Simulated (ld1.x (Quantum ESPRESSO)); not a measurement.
**Building the TM potential for Ta (Z = 73) (PBE, scalar-relativistic).**

The input file (ld1.x (Quantum ESPRESSO) 7.5):

```
&input
   title='Ta', zed=73., rel=1, dft='PBE', iswitch=3,
   config='[Xe] 4f14 5d3 6s2 6p0',
   nld=3, rlderiv=2.55, eminld=-7.0, emaxld=5.0, deld=0.02
 /
 &inputp
   pseudotype=2, tm=.true., lloc=1,
   nlcc=.true.,
   file_pseudopw='Ta.UPF', file_wfcaegen='ae.wfc', file_wfcncgen='nc.wfc', file_beta='beta', file_chi='chi'
 /
3
5S  1  0   2.00   0.00  1.55  1.55  0.0
5D  3  2   3.00   0.00  2.35  2.35  0.0
5P  2  1   6.00   0.00  2.05  2.05  0.0
 &test
   configts(1)='5s2 5p6 5d3 6s2 6p0'
 /
```

Command:

```bash
ld1.x < Ta.in > Ta.out
```

Output (shortened: banner, matrices, multipoles, cross overlaps and the repeated all-electron block are left out):

```
Program LD1 v.7.5
     --------------------------- All-electron run ----------------------------

     Ta
     scalar relativistic calculation

     atomic number is 73.00
     dft =PBE   lsd =0 sic =0 latt =0  beta=0.20 tr2=1.0E-14
     Exchange-correlation= PBE
                           (   1   4   3   4   0   0   0)
     mesh =1273 r(mesh) = 100.43799 a.u. xmin = -7.00 dx = 0.01250
     1 Ry =  13.60569312 eV, c = 137.03599908

     n l     nl                  e(Ry)          e(Ha)          e(eV)
     1 0     1S 1( 2.00)     -4951.7605     -2475.8802    -67372.1337
     2 0     2S 1( 2.00)      -850.7551      -425.3776    -11575.1131
     2 1     2P 1( 6.00)      -745.4767      -372.7383    -10142.7271
     3 0     3S 1( 2.00)      -194.8940       -97.4470     -2651.6676
     3 1     3P 1( 6.00)      -163.5864       -81.7932     -2225.7059
     4 0     4S 1( 2.00)       -39.7359       -19.8680      -540.6347
     4 1     4P 1( 6.00)       -29.4680       -14.7340      -400.9329
     3 2     3D 1(10.00)      -127.0809       -63.5405     -1729.0238
     5 0     5S 1( 2.00)        -5.3656        -2.6828       -73.0021
     5 1     5P 1( 6.00)        -2.8957        -1.4479       -39.3986
     4 2     4D 1(10.00)       -16.3309        -8.1655      -222.1936
     4 3     4F 1(14.00)        -1.8157        -0.9079       -24.7045
     5 2     5D 1( 3.00)        -0.2639        -0.1320        -3.5906
     6 0     6S 1( 2.00)        -0.4000        -0.2000        -5.4422
     6 1     6P 1( 0.00)        -0.1023        -0.0511        -1.3912

     final scf error:  1.8E-15 reached in  29 iterations

     Etot =  -31209.127620 Ry,  -15604.563810 Ha, -424621.813034 eV

     Ekin =   34296.311234 Ry,   17148.155617 Ha,  466625.085903 eV
     Encl =  -77083.937461 Ry,  -38541.968731 Ha,-1048780.397810 eV
     Eh   =   12208.679052 Ry,    6104.339526 Ha,  166107.540615 eV
     Exc  =    -630.180445 Ry,    -315.090222 Ha,   -8574.041741 eV

     normalization and overlap integrals

     s(1S/1S) =  1.000000  <r> =   0.0187  <r2> =    0.0005  r(max) =   0.0116
     s(2S/2S) =  1.000000  <r> =   0.0789  <r2> =    0.0074  r(max) =   0.0670
     s(2P/2P) =  1.000000  <r> =   0.0706  <r2> =    0.0061  r(max) =   0.0549
     s(3S/3S) =  1.000000  <r> =   0.2048  <r2> =    0.0479  r(max) =   0.1891
     s(3P/3P) =  1.000000  <r> =   0.2049  <r2> =    0.0487  r(max) =   0.1868
     s(4S/4S) =  1.000000  <r> =   0.4587  <r2> =    0.2376  r(max) =   0.4262
     s(4P/4P) =  1.000000  <r> =   0.4877  <r2> =    0.2706  r(max) =   0.4480
     s(3D/3D) =  1.000000  <r> =   0.1856  <r2> =    0.0404  r(max) =   0.1529
     s(5S/5S) =  1.000000  <r> =   1.1000  <r2> =    1.3609  r(max) =   0.9847
     s(5P/5P) =  1.000000  <r> =   1.2940  <r2> =    1.9028  r(max) =   1.1298
     s(4D/4D) =  1.000000  <r> =   0.5231  <r2> =    0.3173  r(max) =   0.4593
     s(4F/4F) =  1.000000  <r> =   0.6395  <r2> =    0.5210  r(max) =   0.4424
     s(5D/5D) =  1.000000  <r> =   2.2575  <r2> =    6.3202  r(max) =   1.5833
     s(6S/6S) =  1.000000  <r> =   3.2994  <r2> =   12.4368  r(max) =   2.7789
     s(6P/6P) =  1.000000  <r> =   4.9596  <r2> =   28.8401  r(max) =   3.8944

     ------------------------ End of All-electron run ------------------------

     --------------------- Generating NC pseudopotential ---------------------

      Generating local pot.: lloc=1, matching radius rcloc =   2.0500

      Computing core charge for nlcc:

       r > 0.88 : true rho core
       r < 0.88 : rho core = a sin(br)/r    a=  32.97  b=   3.00

      Integrated core pseudo-charge :  15.49

      Wfc   5S  rcut= 1.544  Using Troullier-Martins method

      Wfc   5D  rcut= 2.362  Using Troullier-Martins method

     ------------------- End of pseudopotential generation -------------------

     Computing logarithmic derivative in   2.56206
     Computing logarithmic derivative in   2.56206
     Computing the partial wave expansion
     R is outside the sphere for l=    0 j= 0.00
       no projector for channel:   1
     R is outside the sphere for l=    2 j= 0.00

     ---------------------- Testing the pseudopotential ----------------------

     Ta
     scalar relativistic calculation

     atomic number is 73.00   valence charge is 13.00
     dft =PBE   lsd =0 sic =0 latt =0  beta=0.20 tr2=1.0E-14
     mesh =1273 r(mesh) = 100.43799 xmin = -7.00 dx = 0.01250

     n l     nl             e AE (Ry)        e PS (Ry)    De AE-PS (Ry)
     1 0     5S   1( 2.00)       -5.36556       -5.36556        0.00001
     2 1     5P   1( 6.00)       -2.89574       -2.89574        0.00000
     3 2     5D   1( 3.00)       -0.26390       -0.26390        0.00000
     2 0     6S   1( 2.00)       -0.40000       -0.39391       -0.00609  !
     3 1     6P   1( 0.00)       -0.10225       -0.11093        0.00868  !

     eps = 5.6E-15  iter = 23

     Etot =  -31209.127620 Ry,  -15604.563810 Ha, -424621.813034 eV
     Etotps =  -148.818109 Ry,     -74.409054 Ha,   -2024.773516 eV

     Ekin =      34.084330 Ry,      17.042165 Ha,     463.740936 eV
     Encl =    -223.629113 Ry,    -111.814556 Ha,   -3042.629079 eV
     Ehrt =      90.212312 Ry,      45.106156 Ha,    1227.401032 eV
     Ecxc =     -49.770576 Ry,     -24.885288 Ha,    -677.163189 eV
     (Ecc =     -31.262427 Ry,     -15.631214 Ha,    -425.346992 eV)
     Epseu=       0.284938 Ry,       0.142469 Ha,       3.876784 eV

     ---------------------- End of pseudopotential test ----------------------
```

ld1.x takes every shell without a wave as core, so the model core holds the 6s electrons as well and exchange and correlation see them twice. This cancels in the reference configuration, but the file is broken for other ones, and its errors say nothing about a proper core correction.

Generation and configuration tests took about 2.1 s on one core of a shared server CPU.

Transferability test of the new file with ld1.x, input:

```
&input
   title='Ta', zed=73., rel=1, dft='PBE', iswitch=2,
   config='[Xe] 4f14 5d3 6s2 6p0'
 /
 &test
   file_pseudo='Ta.UPF', nconf=8,
   configts(1)='5s2 5p6 5d3 6s2 6p0',
   configts(2)='5s2 5p6 5d3 6s1 6p0',
   configts(3)='5s2 5p6 5d3 6s0 6p0',
   configts(4)='5s2 5p6 5d2 6s0 6p0',
   configts(5)='5s2 5p6 5d3 6s1 6p1',
   configts(6)='5s2 5p6 5d2 6s2 6p1',
   configts(7)='5s2 5p5 5d3 6s2 6p0',
   configts(8)='5s2 5p6 5d2 6s2 6p0'
 /
```

```bash
ld1.x < Ta.test.in > Ta.test.out
```

Pseudopotential blocks of its output, shortened (energy terms left out; the distinct warnings before each block abridged to one line each):

```
     ---------------------- Testing the pseudopotential ----------------------

     n l     nl             e AE (Ry)        e PS (Ry)    De AE-PS (Ry)
     1 0     5S   1( 2.00)       -5.36556       -5.36556        0.00001
     2 1     5P   1( 6.00)       -2.89574       -2.89574        0.00000
     3 2     5D   1( 3.00)       -0.26390       -0.26390        0.00000
     2 0     6S   1( 2.00)       -0.40000       -0.39391       -0.00609  !
     3 1     6P   1( 0.00)       -0.10225       -0.11093        0.00868  !

     eps = 7.8E-15  iter = 22

     Etot =  -31209.127623 Ry,  -15604.563811 Ha, -424621.813070 eV
     Etotps =  -148.818109 Ry,     -74.409054 Ha,   -2024.773517 eV

     ---------------------- End of pseudopotential test ----------------------

          ---------------------- Testing the pseudopotential ----------------------

     n l     nl             e AE (Ry)        e PS (Ry)    De AE-PS (Ry)
     1 0     5S   1( 2.00)       -5.89499       -5.90053        0.00554  !
     2 1     5P   1( 6.00)       -3.42663       -3.43158        0.00495
     3 2     5D   1( 3.00)       -0.77071       -0.77875        0.00804  !
     2 0     6S   1( 1.00)       -0.85403       -0.86145        0.00742  !
     3 1     6P   1( 0.00)       -0.48603       -0.51866        0.03263  !

     eps = 5.4E-15  iter = 26

     Etot =  -31208.505287 Ry,  -15604.252643 Ha, -424613.345757 eV
     Etotps =  -148.195324 Ry,     -74.097662 Ha,   -2016.300099 eV
     dEtot_ae =       0.622336 Ry
     dEtot_ps =       0.622785 Ry,   Delta E=      -0.000449 Ry

     ---------------------- End of pseudopotential test ----------------------

          ---------------------- Testing the pseudopotential ----------------------

     n l     nl             e AE (Ry)        e PS (Ry)    De AE-PS (Ry)
     1 0     5S   1( 2.00)       -6.50856       -6.51628        0.00772  !
     2 1     5P   1( 6.00)       -4.03906       -4.04612        0.00707  !
     3 2     5D   1( 3.00)       -1.34589       -1.36128        0.01538  !
     2 0     6S   1( 0.00)       -1.35483       -1.37786        0.02303  !
     3 1     6P   1( 0.00)       -0.92183       -0.98444        0.06261  !

     eps = 3.1E-15  iter = 25

     Etot =  -31207.404855 Ry,  -15603.702428 Ha, -424598.373628 eV
     Etotps =  -147.079020 Ry,     -73.539510 Ha,   -2001.112014 eV
     dEtot_ae =       1.722767 Ry
     dEtot_ps =       1.739088 Ry,   Delta E=      -0.016321 Ry

     ---------------------- End of pseudopotential test ----------------------

          ---------------------- Testing the pseudopotential ----------------------

     n l     nl             e AE (Ry)        e PS (Ry)    De AE-PS (Ry)
     1 0     5S   1( 2.00)       -7.42588       -7.43419        0.00831  !
     2 1     5P   1( 6.00)       -4.93499       -4.94343        0.00845  !
     3 2     5D   1( 2.00)       -2.14090       -2.15778        0.01688  !
     2 0     6S   1( 0.00)       -1.99759       -2.02280        0.02521  !
     3 1     6P   1( 0.00)       -1.47763       -1.56810        0.09047  !

     eps = 9.3E-15  iter = 15

     Etot =  -31205.670024 Ry,  -15602.835012 Ha, -424574.770038 eV
     Etotps =  -145.327755 Ry,     -72.663878 Ha,   -1977.284843 eV
     dEtot_ae =       3.457599 Ry
     dEtot_ps =       3.490353 Ry,   Delta E=      -0.032754 Ry

     ---------------------- End of pseudopotential test ----------------------

          Warning: n=1, l=0 expected 0 nodes, found 1
     ---------------------- Testing the pseudopotential ----------------------

     n l     nl             e AE (Ry)        e PS (Ry)    De AE-PS (Ry)
     1 0     5S   1( 2.00)       -5.47783       -5.45814       -0.01969  !
     2 1     5P   1( 6.00)       -3.00804       -2.98945       -0.01860  !
     3 2     5D   1( 3.00)       -0.35949       -0.34675       -0.01274  !
     2 0     6S   1( 1.00)       -0.47090       -0.45633       -0.01457  !
     3 1     6P   1( 1.00)       -0.15433       -0.15637        0.00204

     eps = 5.8E-15  iter = 21

     Etot =  -31208.820510 Ry,  -15604.410255 Ha, -424617.634589 eV
     Etotps =  -148.526485 Ry,     -74.263242 Ha,   -2020.805773 eV
     dEtot_ae =       0.307113 Ry
     dEtot_ps =       0.291624 Ry,   Delta E=       0.015489 Ry

     ---------------------- End of pseudopotential test ----------------------

          ---------------------- Testing the pseudopotential ----------------------

     n l     nl             e AE (Ry)        e PS (Ry)    De AE-PS (Ry)
     1 0     5S   1( 2.00)       -5.63717       -5.62118       -0.01599  !
     2 1     5P   1( 6.00)       -3.15435       -3.13988       -0.01448  !
     3 2     5D   1( 2.00)       -0.45271       -0.44091       -0.01181  !
     2 0     6S   1( 2.00)       -0.51556       -0.49660       -0.01897  !
     3 1     6P   1( 1.00)       -0.17252       -0.17509        0.00257

     eps = 5.0E-15  iter = 26

     Etot =  -31208.908170 Ry,  -15604.454085 Ha, -424618.827270 eV
     Etotps =  -148.610140 Ry,     -74.305070 Ha,   -2021.943961 eV
     dEtot_ae =       0.219452 Ry
     dEtot_ps =       0.207969 Ry,   Delta E=       0.011484 Ry

     ---------------------- End of pseudopotential test ----------------------

          ---------------------- Testing the pseudopotential ----------------------

     n l     nl             e AE (Ry)        e PS (Ry)    De AE-PS (Ry)
     1 0     5S   1( 2.00)       -6.26199       -6.30190        0.03990  !
     2 1     5P   1( 5.00)       -3.75261       -3.78381        0.03119  !
     3 2     5D   1( 3.00)       -0.97407       -0.98416        0.01008  !
     2 0     6S   1( 2.00)       -0.95056       -0.94787       -0.00269
     3 1     6P   1( 0.00)       -0.53995       -0.57553        0.03559  !

     eps = 3.4E-15  iter = 14

     Etot =  -31205.821618 Ry,  -15602.910809 Ha, -424576.832591 eV
     Etotps =  -145.493552 Ry,     -72.746776 Ha,   -1979.540622 eV
     dEtot_ae =       3.306004 Ry
     dEtot_ps =       3.324556 Ry,   Delta E=      -0.018552 Ry

     ---------------------- End of pseudopotential test ----------------------

          ---------------------- Testing the pseudopotential ----------------------

     n l     nl             e AE (Ry)        e PS (Ry)    De AE-PS (Ry)
     1 0     5S   1( 2.00)       -6.08205       -6.09174        0.00969  !
     2 1     5P   1( 6.00)       -3.59980       -3.60904        0.00924  !
     3 2     5D   1( 2.00)       -0.88971       -0.89772        0.00800  !
     2 0     6S   1( 2.00)       -0.92122       -0.92176        0.00054
     3 1     6P   1( 0.00)       -0.52768       -0.55838        0.03071  !

     eps = 7.5E-15  iter = 19

     Etot =  -31208.563101 Ry,  -15604.281551 Ha, -424614.132363 eV
     Etotps =  -148.249629 Ry,     -74.124814 Ha,   -2017.038957 eV
     dEtot_ae =       0.564522 Ry
     dEtot_ps =       0.568480 Ry,   Delta E=      -0.003958 Ry

     ---------------------- End of pseudopotential test ----------------------
```
